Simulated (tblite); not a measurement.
Species: C₆H₁₄Si₂.
Cartesian coordinates in Å at the GFN2-xTB level; atoms count from 1:
```
atom  x, y, z in Å
C1    -2.336    0.977    0.288
C2    -1.289   -0.130    0.429
C3    -1.256   -0.981   -0.836
C4     0.108    0.431    0.765
C5     0.672    1.219   -0.381
C6     1.750    0.867   -1.076
Si7    2.681   -0.695   -0.582
Si8    1.355   -0.946    1.284
H9    -2.138    1.590   -0.588
H10   -3.328    0.544    0.179
H11   -2.340    1.620    1.166
H12   -1.593   -0.767    1.268
H13   -0.558   -1.809   -0.729
H14   -2.244   -1.387   -1.045
H15   -0.944   -0.380   -1.688
H16   -0.033    1.130    1.599
H17    0.132    2.127   -0.634
H18    2.075    1.491   -1.898
H19    4.107   -0.402   -0.389
H20    2.604   -1.705   -1.647
H21    1.932   -0.572    2.585
H22    0.635   -2.202    1.529
```

Calculated harmonic vibrations of the isolated species, GFN2-xTB (tblite), most abundant isotopes, no scaling. Against measured fundamentals such values can be off by several per cent, at times by over 20. Modes of hydrogen on silicon can be 10 to 20 % off. One conformer, not necessarily the lowest.

Harmonic wavenumbers (cm⁻¹): 37.6, 80.3, 185.2, 201.6, 212.6, 228.9, 276.0, 320.2, 338.3, 362.9, 418.3, 445.2, 473.5, 494.5, 533.7, 561.6, 587.6, 595.8, 657.5, 714.9, 751.8, 796.2, 808.7, 834.9, 889.6, 937.7, 945.5, 984.0, 987.5, 1006.7, 1105.5, 1127.1, 1158.9, 1192.5, 1235.6, 1253.5, 1323.1, 1336.2, 1339.4, 1408.3, 1422.0, 1495.0, 1499.6, 1507.7, 1511.9, 1646.5, 2165.9, 2185.1, 2194.4, 2202.7, 2894.7, 2913.2, 2996.4, 3018.6, 3024.1, 3024.4, 3027.4, 3033.6, 3039.4, 3042.1.

A = 2349, B = 993.9, C = 891.6 MHz; mass 142.063 u (most abundant isotopes); point group C1, symmetry number 1.

Problem. What is the zero-point energy?

Solution. Half the sum of the wavenumbers: 38497 cm⁻¹ = 110.07 kcal/mol.

Problem. What is S at 200 K and 1 bar for an ideal gas of classical rigid rotors and harmonic oscillators?

Solution. Translation 38.81, rotation 28.23, vibration 18.55: S = 85.6 cal/(mol K).

Problem. And Cp and H(200 K) − H(0)?

Solution. Cp = 31.80 cal/(mol K), of which vibrations give 23.85 (their classical limit is 60 R = 119.2); H(200 K) − H(0) = 3.72 kcal/mol without the zero-point energy, 2.13 from vibrations.

Problem. Blend soft modes into free rotors: weight 1/[1 + (100 cm⁻¹/ν̃)⁴] for the oscillator and the rest for a rotor with moment μB/(μ + B), μ = h/(8π²ν), B = 10⁻⁴⁴ kg m². What vibrational entropy results?

Solution. 17.21 cal/(mol K) in place of 18.55, which changes −T·S at 200 K by +0.27 kcal/mol.

Problem. What must be added to the electronic energy to get the Gibbs energy at 200 K and 1 bar?

Solution. ZPE + [H(200 K) − H(0)] − T·S = 110.07 + 3.72 − 17.12 = 96.67 kcal/mol.

Problem. Which modes carry the vibrational entropy at 200 K?

Solution. 37.6 cm⁻¹: 4.59; 80.3 cm⁻¹: 3.11; 185.2 cm⁻¹: 1.56; 201.6 cm⁻¹: 1.41; 212.6 cm⁻¹: 1.33; 228.9 cm⁻¹: 1.21 cal/(mol K); the other 54 give 5.35 together.

Hindered rotation and anharmonicity are outside this model. Other conformers, if any are populated, would add a mixing term that is left out. The structure is chiral; the term R ln 2 for an equal mix with its mirror image is left out.

Cost: the GFN2-xTB harmonic vibrations run behind this (22 atoms in its input) took 0.95 s (wall time) on one thread of Arm Neoverse V2. The host was shared, so the time is rough.
